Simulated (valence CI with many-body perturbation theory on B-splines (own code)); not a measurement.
## Bh93+: calculated level list

Method: relativistic CI+MBPT: four valence electrons over a frozen Dirac-Fock core [Ne], radial functions for each j: 9 s, 9 p, 8 d, 6 f, 3 g, 1 h, with the one-electron correlation potential Σ1 (screened to all orders), the two-electron term Σ2, the three-electron term Σ3, Breit, model QED; selected single and double excitations, second order for the rest, scaled by the run's own slope (own B-spline code, finite nucleus).

No measured spectrum was set against this ion. As an estimate, large intervals hold to a few tenths of a per cent, small ones and those within an open d or f shell to about a per cent.

Levels 1 to 45 of 47, with energies above the lowest level, (3s^2 3p1/2^2) J=0. "Leading %" is the weight of the configuration and term that name the level; weights of strongly mixed levels are sums over their largest components and can fall short, so below about 35 % the name and the second component can differ from the true leading terms, or belong to a minority configuration. In the jj column 3d3/2^4 stands for four electrons in 3d with j = 3/2.

```csv
No.,Configuration,Term,J,E (eV),Leading %,g,Leading jj,Second component
1,3s2.3p2,3P,0,0.0,67,,3s^2 3p1/2^2 (100 %),33 % 3s2.3p2 1S
2,3s2.3p2,3P,1,2300.7,100,1.474,3s^2 3p1/2 3p3/2 (100 %),
3,3s2.3p2,1D,2,2313.3,66,1.134,3s^2 3p1/2 3p3/2 (100 %),34 % 3s2.3p2 3P
4,3s.3p3,3P°,2,2616.0,48,1.453,3s 3p1/2^2 3p3/2 (96 %),23 % 3s.3p3 5S°
5,3s.3p3,1P°,1,2648.7,22,1.020,3s 3p1/2^2 3p3/2 (68 %),20 % 3s.3p3 3D°
6,3s2.3p.3d,3F°,2,2652.6,73,0.753,3s^2 3p1/2 3d3/2 (97 %),19 % 3s2.3p.3d 1D°
7,3s2.3p.3d,3D°,1,2741.6,34,0.912,3s^2 3p1/2 3d3/2 (68 %),22 % 3s2.3p.3d 1P°
8,3s.3p2.3d,3D,1,2976.5,49,0.460,3s 3p1/2^2 3d3/2 (100 %),33 % 3s.3p2.3d 5F
9,3s.3p2.3d,3D,2,2989.6,30,1.077,3s 3p1/2^2 3d3/2 (100 %),15 % 3s.3p2.3d 3F
10,3s2.3p.3d,3P°,2,3128.2,48,1.264,3s^2 3p1/2 3d5/2 (99 %),35 % 3s2.3p.3d 3D°
11,3s2.3p.3d,3F°,3,3132.7,46,1.081,3s^2 3p1/2 3d5/2 (100 %),32 % 3s2.3p.3d 1F°
12,3s.3p2.3d,3D,3,3444.7,39,1.308,3s 3p1/2^2 3d5/2 (100 %),16 % 3s.3p2.3d 5D
13,3s.3p2.3d,3D,2,3469.3,27,1.030,3s 3p1/2^2 3d5/2 (100 %),23 % 3s.3p2.3d 3F
14,3s2.3p2,3P,2,4629.8,66,1.301,3s^2 3p3/2^2 (99 %),34 % 3s2.3p2 1D
15,3s2.3p2,1S,0,4662.3,66,,3s^2 3p3/2^2 (99 %),32 % 3s2.3p2 3P
16,3s.3p3,3D°,2,4896.5,50,1.490,3s 3p1/2 3p3/2^2 (93 %),43 % 3s.3p3 5S°
17,3s.3p3,3D°,3,4928.7,95,1.288,3s 3p1/2 3p3/2^2 (95 %),
18,3s.3p3,3P°,0,4939.3,75,,3s 3p1/2 3p3/2^2 (75 %),24 % 3s2.3p.3d 3P°
19,3s.3p3,1D°,2,4958.2,44,1.105,3s 3p1/2 3p3/2^2 (57 %),21 % 3s2.3p.3d 3D°
20,3s.3p3,3P°,1,4964.1,22,1.214,3s 3p1/2 3p3/2^2 (65 %),20 % 3s2.3p.3d 3P°
21,3s.3p3,3P°,1,4990.9,36,1.301,3s 3p1/2 3p3/2^2 (99 %),25 % 3s.3p3 3S°
22,3s2.3p.3d,3F°,3,5017.1,49,1.052,3s^2 3p3/2 3d3/2 (95 %),38 % 3s2.3p.3d 1F°
23,3s2.3p.3d,3P°,0,5038.1,75,,3s^2 3p3/2 3d3/2 (75 %),24 % 3s.3p3 3P°
24,3s2.3p.3d,3P°,1,5038.8,34,1.130,3s^2 3p3/2 3d3/2 (65 %),26 % 3s2.3p.3d 3D°
25,3s.3p3,1D°,2,5042.2,33,1.037,3s^2 3p3/2 3d3/2 (51 %),28 % 3s2.3p.3d 3D°
26,3s.3p2.3d,5F,2,5231.7,36,1.065,3s 3p1/2 3p3/2 3d3/2 (89 %),16 % 3s.3p2.3d 3F
27,3s.3p2.3d,5D,0,5239.3,77,,3s 3p1/2 3p3/2 3d3/2 (97 %),14 % 3s.3p2.3d 3P
28,3s.3p2.3d,5D,1,5242.3,47,1.071,3s 3p1/2 3p3/2 3d3/2 (100 %),24 % 3s.3p2.3d 5F
29,3s.3p2.3d,5F,3,5251.6,39,1.090,3s 3p1/2 3p3/2 3d3/2 (100 %),36 % 3s.3p2.3d 3F
30,3s.3p2.3d,3G,4,5279.8,33,1.110,3s 3p1/2 3p3/2 3d3/2 (99 %),23 % 3s.3p2.3d 1G
31,3p4,3P,2,5283.7,32,1.251,3s 3p1/2 3p3/2 3d3/2 (50 %),16 % 3p4 1D
32,3s.3p2.3d,3F,2,5298.7,48,0.898,3s 3p1/2 3p3/2 3d3/2 (82 %),12 % 3s2.3d2 3F
33,3p4,1S,0,5309.8,35,,3p1/2^2 3p3/2^2 (53 %),18 % 3p4 3P
34,3s.3p2.3d,1F,3,5316.4,26,1.078,3s 3p1/2 3p3/2 3d3/2 (100 %),20 % 3s.3p2.3d 3G
35,3s.3p2.3d,3D,1,5325.6,22,1.221,3s 3p1/2 3p3/2 3d3/2 (100 %),17 % 3s.3p2.3d 3P
36,3s.3p2.3d,3G,3,5328.3,26,1.063,3s 3p1/2 3p3/2 3d3/2 (100 %),17 % 3s.3p2.3d 3F
37,3s.3p2.3d,3D,1,5330.4,40,1.140,3s 3p1/2 3p3/2 3d3/2 (100 %),19 % 3s.3p2.3d 5P
38,3s.3p2.3d,3D,2,5339.6,16,1.211,3s 3p1/2 3p3/2 3d3/2 (81 %),12 % 3p4 3P
39,3s2.3d2,3F,2,5371.2,23,0.983,3s 3p1/2 3p3/2 3d3/2 (47 %),19 % 3s.3p2.3d 3F
40,3s.3p2.3d,3D,1,5379.7,35,0.994,3s 3p1/2 3p3/2 3d3/2 (100 %),28 % 3s.3p2.3d 1P
41,3s2.3d2,3P,0,5385.6,25,,3s^2 3d3/2^2 (39 %),24 % 3p4 1S
42,3s2.3p.3d,3F°,4,5420.9,99,1.221,3s^2 3p3/2 3d5/2 (99 %),
43,3s2.3d2,3F,2,5433.8,32,0.894,3s 3p1/2 3p3/2 3d3/2 (49 %),16 % 3s.3p2.3d 3F
44,3s2.3p.3d,1D°,2,5438.7,45,1.190,3s^2 3p3/2 3d5/2 (99 %),43 % 3s2.3p.3d 3P°
45,3s2.3p.3d,3D°,3,5467.7,68,1.202,3s^2 3p3/2 3d5/2 (98 %),29 % 3s2.3p.3d 1F°
```

The ionisation energy to 3s2.3p 2P°_1/2 of the next ion comes out as 17022 eV (NIST: 17000 ± 400 eV (theoretical)). All 47 levels together are meant to be complete up to 5495.1 eV.

Run time: the calculation behind this needed 31 s of wall time on one thread of Arm Neoverse V1. The host was shared, so the time is rough.
